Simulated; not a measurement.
Species: Lr4+. Configuration: [Hg] 5f13 6p5.5 6f0.5 (fractional occupations, a model configuration). Calculated with a radial shooting solver on a logarithmic mesh with Libxc functionals: scalar-relativistic Kohn-Sham, BP86, spin-polarised, spherical densities, finite nucleus; open shells are filled with parallel spins first (spin-orbit coupling, left out, can overturn this in heavy ions); Fermi nuclear charge, rms radius 5.95 fm (estimated from 0.836 A^(1/3) + 0.57 fm).

Normalised radial functions P(r) = r R(r), r in bohr:

r,6s up,6s down,6p down
0.002053,0.1421,0.1421,0.0113
0.002409,0.1496,0.1495,0.0144
0.002849,0.1559,0.1559,0.0186
0.003344,0.1598,0.1598,0.0236
0.003924,0.1608,0.1608,0.0298
0.004605,0.1581,0.1580,0.0375
0.005404,0.1505,0.1505,0.0470
0.006342,0.1371,0.1370,0.0585
0.007442,0.1167,0.1166,0.0722
0.008733,0.0885,0.0884,0.0881
0.01025,0.0520,0.0520,0.1063
0.01203,0.0075,0.0075,0.1262
0.01411,-0.0436,-0.0436,0.1469
0.01656,-0.0984,-0.0984,0.1668
0.01944,-0.1523,-0.1522,0.1834
0.02281,-0.1983,-0.1982,0.1934
0.02677,-0.2278,-0.2278,0.1926
0.03141,-0.2314,-0.2313,0.1763
0.03686,-0.2004,-0.2003,0.1401
0.04326,-0.1301,-0.1301,0.0818
0.05076,-0.0237,-0.0237,0.0029
0.05957,0.1049,0.1049,-0.0891
0.0699,0.2289,0.2289,-0.1793
0.08269,0.3144,0.3143,-0.2479
0.09704,0.3143,0.3142,-0.2625
0.1139,0.2123,0.2122,-0.2079
0.1336,0.0185,0.0185,-0.0817
0.1568,-0.2143,-0.2143,0.0923
0.184,-0.3986,-0.3985,0.2623
0.216,-0.4420,-0.4418,0.3605
0.2534,-0.2931,-0.2929,0.3297
0.2974,0.0182,0.0183,0.1546
0.349,0.3740,0.3740,-0.1174
0.4096,0.6103,0.6101,-0.3844
0.4806,0.5943,0.5937,-0.5272
0.564,0.2962,0.2954,-0.4646
0.6619,-0.1879,-0.1886,-0.1950
0.7768,-0.6833,-0.6838,0.1997
0.9115,-1.0271,-1.0270,0.5957
1.07,-1.1378,-1.1373,0.8821
1.255,-1.0322,-1.0318,0.9993
1.473,-0.7935,-0.7936,0.9481
1.729,-0.5215,-0.5221,0.7758
2.029,-0.2917,-0.2924,0.5509
2.4,-0.1312,-0.1317,0.3279
2.816,-0.0502,-0.0504,0.1698
3.305,-0.0154,-0.0155,0.0740
3.878,-0.0037,-0.0037,0.0264
4.551,-0.0007,-0.0007,0.0075
5.341,-0.0001,-0.0001,0.0016
6.267,0.0000,0.0000,0.0002
7.355,0.0000,0.0000,0.0000
8.631,0.0000,0.0000,0.0000
10.13,0.0000,0.0000,0.0000
11.89,0.0000,0.0000,0.0000

6s up: eigenvalue -117.55 eV, 5 radial nodes at r = 0.0123, 0.0524, 0.135, 0.295, 0.624 bohr, <r> = 1.15 bohr, 90 % of the charge inside 1.63 bohr. 6s down: eigenvalue -116.69 eV, 5 radial nodes at r = 0.0123, 0.0523, 0.135, 0.295, 0.624 bohr, <r> = 1.15 bohr, 90 % of the charge inside 1.63 bohr. 6p down: eigenvalue -73.651 eV, 4 radial nodes at r = 0.0510, 0.145, 0.327, 0.719 bohr, <r> = 1.43 bohr, 90 % of the charge inside 2.04 bohr.

The run behind this took 0.46 s on one thread (processor not recorded).
